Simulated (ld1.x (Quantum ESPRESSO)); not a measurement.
# Varying the ultrasoft potential for polonium (Po)

Base potential:

```
Element                 : polonium
Generator               : ld1.x (Quantum ESPRESSO) 7.5
Type                    : ultrasoft
Functional              : PBEsol
Relativity              : scalar-relativistic
Frozen core             : [Xe] 4f14 5d10
Valence charge          : 6
Reference configuration : 6s2 6p4
Partial waves           : 6s (bound): rcut 1.45, rcutus 1.80 bohr; 6s channel at -0.65 Ry: rcut 1.45, rcutus 1.80 bohr; 6p (bound): rcut 1.70, rcutus 2.05 bohr; 6p channel at -0.05 Ry: rcut 1.70, rcutus 2.05 bohr; 6d channel at 0.05 Ry: rcut 1.40, rcutus 1.70 bohr; 6d channel at 1.85 Ry: rcut 1.40, rcutus 1.70 bohr
Local potential         : all-electron potential smoothed inside 1.55 bohr (lloc = -1)
Core correction         : a·sin(br)/r model core inside 1.60 bohr
Augmentation charge     : built from norm-conserving waves at rcut, not smoothed further
```

All-electron outer shells of the reference configuration (PBEsol, scalar-relativistic, ld1.x):

```tsv
shell	level (eV)	outermost node (bohr)	outermost maximum (bohr)
5p	-106.14	0.47	0.83
5d	-33.20	0.50	0.99
6s	-16.97	0.96	1.79
6p	-5.65	1.11	2.30
```

Cutoffs, loose and tight: the cutoffs (Ry, on a coarse ladder) from which the occupation-weighted sum of valence levels, in a spherical-Bessel basis at the reference potential, stays within 10 and 1 mRy of its value at 400 Ry. They do not see the model core or the augmentation charge, which bear on the density cutoff. Test errors are all-electron minus pseudo excitation energies from the reference, over the configurations 6s2 6p3; 6s2 6p2; 6s2 6p1; 6s2 6p4.3; 6s2 6p3.5; 6s1 6p5; 6s1 6p4. A dash means not determined; rows that change the core or the reference have their own tests. The largest error is taken over the tests solved by every variant that gives reliable tests at all: 6s2 6p1; 6s2 6p2; 6s2 6p3; 6s2 6p4.3.

A true bound ghost makes a file unfit for plane-wave use even where its test errors are small: the radial tests pick states by their node count and pass the ghost by.

Cutoffs are not given where the Bessel-basis levels miss the radial ones by over 6 mRy, ghosts where they miss by over 20 mRy; a channel whose overlap is not positive is not tested.

A file whose overlap is not positive is unfit for use, and its test errors describe a broken file.

| change | outcome | bound ghosts | largest test error (meV) |
| --- | --- | --- | --- |
| base | generated, overlap not positive | s, p (d not tested, overlap not positive) | -212 |
| waves 6p (bound): rcut 1.24, rcutus 1.32 bohr; 6p channel at -0.05 Ry: rcut 1.24, rcutus 1.32 bohr | failed: run_pseudo: Errors in PS-KS equation | – | – |
| waves 6p (bound): rcut 1.46, rcutus 1.54 bohr; 6p channel at -0.05 Ry: rcut 1.46, rcutus 1.54 bohr | failed: run_pseudo: Errors in PS-KS equation | – | – |
| waves 6p (bound): rcut 1.62, rcutus 1.72 bohr; 6p channel at -0.05 Ry: rcut 1.62, rcutus 1.72 bohr | failed: run_pseudo: Errors in PS-KS equation | – | – |
| waves 6p (bound): rcut 1.70, rcutus 1.90 bohr; 6p channel at -0.05 Ry: rcut 1.70, rcutus 1.90 bohr | generated, overlap not positive | s, p (d not tested, overlap not positive) | -212 |
| waves 6p (bound): rcut 1.70, rcutus 2.12 bohr; 6p channel at -0.05 Ry: rcut 1.70, rcutus 2.12 bohr | generated, overlap not positive | s, p (d not tested, overlap not positive) | -212 |
| waves 6p (bound): rcut 1.70, rcutus 2.52 bohr; 6p channel at -0.05 Ry: rcut 1.70, rcutus 2.52 bohr | generated, overlap not positive | s, p (d not tested, overlap not positive) | -216 |
| waves 6p (bound): rcut 1.70, rcutus 2.70 bohr; 6p channel at -0.05 Ry: rcut 1.70, rcutus 2.70 bohr | generated, overlap not positive | s, p (d not tested, overlap not positive) | -214 |
| waves 6p (bound): rcut 1.70, rcutus 2.84 bohr; 6p channel at -0.05 Ry: rcut 1.70, rcutus 2.84 bohr | generated, overlap not positive | s, p (d not tested, overlap not positive) | -214 |
| waves 6p (bound): rcut 1.70, rcutus 3.10 bohr; 6p channel at -0.05 Ry: rcut 1.70, rcutus 3.10 bohr | generated, overlap not positive | s, p (d not tested, overlap not positive) | -214 |

What comes out with this change to the base: waves 6p (bound): rcut 1.70, rcutus 2.26 bohr; 6p channel at -0.05 Ry: rcut 1.70, rcutus 2.26 bohr?

outcome: generated, overlap not positive; bound ghosts: s (d not tested, overlap not positive); largest test error (meV): -210. A file whose overlap is not positive is unfit for use, and its test errors describe a broken file.

Reading the sweep of the p radius (base included, trends over the rows without a ghost): Bound ghosts are found at 1.9, 2.05, 2.12, 2.26, 2.52, 2.7, 2.84, 3.1 bohr. Every judged row has one, so this setting neither creates nor removes them. The generation fails at 1.32, 1.54, 1.72 bohr.

Cost: 11 timed runs behind this (3 unconverged or failed) lasted 1.1 to 3.4 s of wall time each (median 2.6 s), on one thread (processor not recorded).
